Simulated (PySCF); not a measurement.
Tc(SiMe3)(CO)5, C8H9O5SiTc (singlet state).
Bonds: Tc1–Si2, Tc1–C15, Tc1–C17, Tc1–C19, Tc1–C21, Tc1–C23, Si2–C3, Si2–C4, Si2–C5, C15–O16, C17–O18, C19–O20, C21–O22, C23–O24. Hydrogens: H6, H7, H8 on C3; H9, H10, H11 on C4; H12, H13, H14 on C5.

Method: PBE0-D3(BJ)/def2-SVP geometry optimisation, gas phase, def2 core potentials past Kr (PySCF); density fitting, grid level 1; the optimiser is geomeTRIC in internal coordinates, started from a GFN2-xTB structure with every atom displaced at random (about 0.03 Å).

Step 2: E = -28719.0925 eV
```
atom  x, y, z in Å  |  force x, y, z in eV/Å
Tc1     0.0004   -0.0223   -1.7035    0.134   0.279  -0.314
Si2    -0.0320    0.0042    0.8922    0.215  -0.023   0.109
C3      0.7483    1.5730    1.6066   -0.130   0.144   0.055
C4     -1.7664   -0.1161    1.6248   -0.278  -0.043   0.123
C5      0.9708   -1.4359    1.6094   -0.029  -0.031  -0.139
H6      0.7780    1.4974    2.7068   -0.064   0.007  -0.002
H7      0.2000    2.4955    1.3445    0.018  -0.134   0.037
H8      1.7835    1.7017    1.2713    0.200   0.000  -0.115
H9     -2.4074    0.7354    1.3513    0.049   0.081  -0.050
H10    -2.3058   -1.0236    1.3133    0.061  -0.069  -0.042
H11    -1.7202   -0.1367    2.7269    0.105   0.008  -0.006
H12     0.5463   -2.4150    1.3283    0.084   0.066   0.003
H13     2.0267   -1.4025    1.2866   -0.119  -0.033   0.014
H14     0.9502   -1.3682    2.7070    0.028  -0.011   0.102
C15     0.0246   -0.0226   -3.6706   -0.105   0.047  -0.051
O16     0.0369    0.0034   -4.8136    0.015  -0.043   0.077
C17     1.9706    0.0174   -1.5447    0.251  -0.170   0.304
O18     3.1045    0.0278   -1.3966   -0.231   0.052  -0.092
C19    -1.9581   -0.0347   -1.4871    0.604   0.086  -0.238
O20    -3.0827   -0.0208   -1.3360   -0.779  -0.031   0.108
C21     0.0101    1.9491   -1.5426   -0.018  -0.338   0.016
O22     0.0417    3.0789   -1.4133   -0.026   0.411   0.023
C23    -0.0164   -1.9779   -1.5200   -0.021   0.015   0.056
O24    -0.0614   -3.1081   -1.3811    0.036  -0.271   0.022
```

Step 3: E = -28719.1066 eV
```
atom  x, y, z in Å  |  force x, y, z in eV/Å
Tc1    -0.0474   -0.0016   -1.7140    0.202  -0.300   0.149
Si2    -0.0119    0.0063    0.8975   -0.109   0.003   0.077
C3      0.7958    1.5717    1.5880   -0.180   0.070  -0.006
C4     -1.7386   -0.1201    1.6666    0.132   0.010  -0.070
C5      1.0030   -1.4388    1.5796    0.081  -0.110  -0.126
H6      0.8389    1.4968    2.6876    0.024   0.012  -0.010
H7      0.2265    2.4832    1.3370    0.058  -0.071   0.009
H8      1.8218    1.6961    1.2157    0.092   0.028  -0.011
H9     -2.3661    0.7421    1.3999   -0.039   0.045  -0.008
H10    -2.2661   -1.0333    1.3552   -0.013  -0.044  -0.012
H11    -1.6340   -0.1426    2.7636   -0.041   0.003   0.020
H12     0.5749   -2.4152    1.2956    0.037   0.056   0.045
H13     2.0498   -1.4133    1.2268   -0.113   0.000   0.037
H14     1.0240   -1.3869    2.6797   -0.015   0.000   0.035
C15     0.0219   -0.0153   -3.6767    0.058   0.024  -0.176
O16     0.0548   -0.0097   -4.8205    0.011  -0.022   0.172
C17     1.8943   -0.0009   -1.3418    0.197   0.070  -0.217
O18     3.0073    0.0026   -1.0803   -0.159  -0.012   0.024
C19    -2.0207   -0.0066   -1.6507    0.041   0.079   0.072
O20    -3.1593    0.0045   -1.5879   -0.098  -0.035   0.018
C21    -0.0539    1.9501   -1.5629   -0.049   0.530   0.028
O22    -0.0503    3.0874   -1.4454   -0.007  -0.151  -0.004
C23    -0.0490   -1.9645   -1.5001   -0.153   0.224  -0.140
O24    -0.0735   -3.0925   -1.3525    0.043  -0.409   0.093
```

Question: Estimate the geometry and energy of step 4. (The exact step hangs on the optimiser's Hessian estimate; all steps are aligned on step 3, rigid shifts and turns removed.)

Answer: E = -28719.1290 eV, largest force 0.229 eV/Å
```
atom  x, y, z in Å  |  force x, y, z in eV/Å
Tc1    -0.0240   -0.0093   -1.7092   -0.058   0.014   0.049
Si2    -0.0161    0.0051    0.9009    0.031  -0.026   0.015
C3      0.7801    1.5767    1.5939    0.048   0.011  -0.029
C4     -1.7507   -0.1170    1.6453   -0.013   0.012  -0.023
C5      0.9878   -1.4424    1.5985    0.000  -0.007  -0.008
H6      0.8130    1.5103    2.6942    0.011   0.008   0.001
H7      0.2165    2.4853    1.3308    0.006  -0.009  -0.004
H8      1.8157    1.7030    1.2338   -0.068  -0.007   0.026
H9     -2.3783    0.7444    1.3665    0.007  -0.015   0.005
H10    -2.2750   -1.0328    1.3293    0.016   0.009   0.003
H11    -1.6714   -0.1357    2.7451   -0.016   0.003  -0.001
H12     0.5636   -2.4184    1.3159    0.001   0.003   0.003
H13     2.0356   -1.4177    1.2587   -0.013   0.004  -0.001
H14     0.9934   -1.3860    2.7003   -0.001  -0.002  -0.016
C15     0.0300   -0.0184   -3.6730   -0.007   0.035  -0.005
O16     0.0587   -0.0118   -4.8156    0.012  -0.022   0.015
C17     1.9344   -0.0085   -1.4340   -0.003   0.042   0.001
O18     3.0570   -0.0067   -1.2235   -0.027  -0.006  -0.002
C19    -2.0004   -0.0035   -1.5811   -0.159   0.001   0.006
O20    -3.1387    0.0087   -1.4790    0.229  -0.013  -0.008
C21    -0.0486    1.9664   -1.5407    0.084  -0.023  -0.013
O22    -0.0531    3.1010   -1.4126   -0.040  -0.086  -0.007
C23    -0.0324   -1.9803   -1.5139   -0.063   0.029  -0.009
O24    -0.0549   -3.1127   -1.3707    0.023   0.045   0.003
```

The energy changes by -0.0224 eV. The first-order estimate −F·Δx gives -0.0460 eV and the mean of the old and new forces, exact on a quadratic surface, -0.0205 eV. The step makes an angle of 80° with the force vector and moves no atom by more than 0.152 Å.

What follows is the cost of the whole optimisation. The run took 3.8 min wall, 8.8 min CPU on 2 threads of an Intel Xeon 6975P-C, no GPU, on a shared host, and the process peaked at 2.4 GiB of memory.
